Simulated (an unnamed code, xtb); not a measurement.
Relative energy of two structures of C2H3BeP

We compare a, `[BeH][C]#CP`, a singlet, with b, a singlet given by its coordinates. Both are isolated molecules in the gas phase, relaxed with B3LYP/6-31G*.

a (Å):

```xyz
7

C    -0.9185   -0.6374    2.0953
C    -0.8030    0.1696    3.0139
Be   -0.6339    1.2144    4.2520
P    -1.1785   -1.6450    0.6574
H    -0.4955    2.0631    5.2605
H    -1.7282   -2.7830    1.3139
H     0.1295   -2.2015    0.5705
```

b (Å):

```yaml
atoms:
  - { symbol: C, position_ang: [-0.0582, -0.2528, 1.8493] }
  - { symbol: C, position_ang: [-0.5178, -1.4478, 2.3319] }
  - { symbol: Be, position_ang: [-1.4499, 0.2066, 2.8292] }
  - { symbol: P, position_ang: [-0.0038, 1.3421, 1.6205] }
  - { symbol: H, position_ang: [-2.5146, 0.4446, 3.5923] }
  - { symbol: H, position_ang: [-0.0172, -1.9301, 3.1713] }
  - { symbol: H, position_ang: [-1.1128, -2.1041, 1.6971] }
```

Close contacts (Å): C1–C2 1.37, C1–Be3 1.76, C1–P4 1.61, C2–Be3 1.96, Be3–P4 2.20, C2–H6 1.09, C2–H7 1.09, Be3–H5 1.33.

Quicker runs give these differences E(b) − E(a): GFN2-xTB −40.0 kJ/mol; HF/STO-3G +0.9 kJ/mol (at GFN2-xTB geometries); r2SCAN-D4/def2-SVP −65.4 kJ/mol (at GFN2-xTB geometries).

Estimate E(b) − E(a) at the level CCSD(T)/def2-TZVPP.

Calculated at CCSD(T)/def2-TZVPP: E(b) − E(a) = −45.8 kJ/mol, so structure b lies lower.

The same difference at several levels:

| level | geometry | E(b) − E(a) (kJ/mol) | departure from the last row (kJ/mol) | job, with rough time for the two |
| --- | --- | --- | --- | --- |
| GFN2-xTB | GFN2-xTB | −40.0 | +5.9 | optimisation |
| HF/STO-3G | GFN2-xTB | +0.9 | +46.7 | single point, 1.2 s |
| r2SCAN-D4/def2-SVP | GFN2-xTB | −65.4 | −19.6 | single point, 7.6 s |
| B3LYP/6-31G* | B3LYP/6-31G* | −60.4 | −14.5 | optimisation, 1.7 min |
| HF/def2-TZVPP | B3LYP/6-31G* | +14.1 | +60.0 | part of the CCSD(T) run |
| MP2/def2-TZVPP | B3LYP/6-31G* | −55.4 | −9.6 | part of the CCSD(T) run |
| CCSD(T)/def2-TZVPP | B3LYP/6-31G* | −45.8 |  | single point, 83 s |

HF/def2-TZVPP puts the two in the other order. HF/STO-3G finds them nearly level. The largest departure from CCSD(T)/def2-TZVPP is that of HF/def2-TZVPP, 60.0 kJ/mol.

With harmonic frequencies from B3LYP/6-31G* (ideal gas, rigid rotor, one conformer each, 600 K, 1 atm): on the last row, ΔE + ΔZPE = −34.2, ΔH = −37.4, ΔG = −27.5 kJ/mol.

The correlated steps freeze 7 core orbitals; the last core shell of Be is correlated, in a basis made for valence electrons. Codes used: unnamed code, xtb 6.7.1; the last row on 2 threads of Intel(R) Xeon(R) Processor @ 2.50GHz (Skylake/Cascade Lake) on a shared host.
